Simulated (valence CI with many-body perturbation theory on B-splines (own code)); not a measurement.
**At XV: M1 decay**

Calculated by relativistic CI+MBPT: three valence electrons over a frozen Dirac-Fock core [Xe] 4f14, a basis of 9 s, 9 p, 10 d, 8 f, 5 g, 3 h, 1 i functions for each j, with the one-electron correlation potential Σ1 (screened to all orders), the two-electron term Σ2, the three-electron term Σ3, Breit, model QED; selected single and double excitations, second order for the rest (own B-spline code, finite nucleus).

No measured spectrum was set against this ion. As an estimate, terms of the open shell hold to 2 to 4 % of their energy, and close levels can change places. The list stops below the first excitations out of the core. Only levels of the ground parity were solved; by the run's estimate the other parity begins above the list, which can be wrong where configurations are misplaced.

Lines 51 to 68 of 68 in falling wavelength, among levels below 475370 cm⁻¹, chosen from the decays that carry over 1 % of a level's rate. Wavelengths and rates use the calculated energies, so an error of 2000 cm⁻¹ moves a line at 137.7 nm by 2.8 % and its rate by three times that or more. S is in atomic units (e²a₀⁴ for E2 and M2, e²a₀⁶ for E3), for M1 in squared Bohr magnetons. Weak lines are less certain than strong ones. Lines between different terms over intervals too small for the method are left out, as are lines whose strength nearly cancels. The highest levels of a list are the least certain.

Levels are named by their leading jj configuration (3d3/2^4 stands for four electrons in 3d with j = 3/2), which in mixed levels can hold well under half, so a name can repeat and another be missing. Letters in brackets count levels of one name in rising energy.

```tsv
λ vac (nm)	Upper	Lower	Type	A (s⁻¹)	S (a.u.)
137.7	(5d3/2^2 5d5/2) J=5/2 [b]	(5d3/2^3) J=3/2	M1	1.11e+02	6.46e-02
137.2	(5d5/2^3) J=5/2	(5d3/2 5d5/2^2) J=3/2 [a]	M1	1.36e+03	7.83e-01
136.2	(5d3/2 5d5/2^2) J=5/2 [b]	(5d3/2^2 5d5/2) J=5/2 [a]	M1	6.83e+01	3.84e-02
129.6	(5d3/2 5d5/2^2) J=7/2 [b]	(5d3/2^2 5d5/2) J=5/2 [a]	M1	7.94e+01	5.12e-02
128.2	(5d5/2^3) J=3/2	(5d3/2^2 5d5/2) J=5/2 [b]	M1	3.47e+01	1.08e-02
121.0	(5d5/2^3) J=9/2	(5d3/2^2 5d5/2) J=7/2	M1	4.87e+01	3.20e-02
118.4	(5d5/2^3) J=5/2	(5d3/2 5d5/2^2) J=7/2 [a]	M1	7.03e+02	2.60e-01
116.1	(5d3/2 5d5/2^2) J=3/2 [b]	(5d3/2^2 5d5/2) J=3/2	M1	2.57e+02	5.96e-02
111.9	(5d3/2 5d5/2^2) J=3/2 [a]	(5d3/2^3) J=3/2	M1	9.06e+01	1.88e-02
111.6	(5d5/2^3) J=5/2	(5d3/2^2 5d5/2) J=5/2 [b]	M1	3.17e+02	9.81e-02
107.7	(5d3/2 5d5/2^2) J=1/2	(5d3/2^3) J=3/2	M1	2.45e+01	2.27e-03
104.1	(5d3/2 5d5/2^2) J=3/2 [b]	(5d3/2^2 5d5/2) J=5/2 [a]	M1	5.24e+02	8.76e-02
100.8	(5d3/2 5d5/2^2) J=5/2 [a]	(5d3/2^3) J=3/2	M1	6.60e+01	1.50e-02
97.50	(5d5/2^3) J=3/2	(5d3/2^2 5d5/2) J=1/2	M1	5.81e+01	7.98e-03
95.10	(5d3/2 5d5/2^2) J=5/2 [b]	(5d3/2^3) J=3/2	M1	2.04e+01	3.90e-03
91.81	(5d5/2^3) J=3/2	(5d3/2^2 5d5/2) J=3/2	M1	9.47e+01	1.09e-02
84.89	(5d5/2^3) J=5/2	(5d3/2^2 5d5/2) J=7/2	M1	6.48e+01	8.82e-03
84.14	(5d5/2^3) J=3/2	(5d3/2^2 5d5/2) J=5/2 [a]	M1	7.17e+01	6.33e-03
```

Cost: the calculation behind this took 1.7 min of wall time on one thread of Intel Xeon Platinum 8488C (Sapphire Rapids). The host was shared with other jobs.
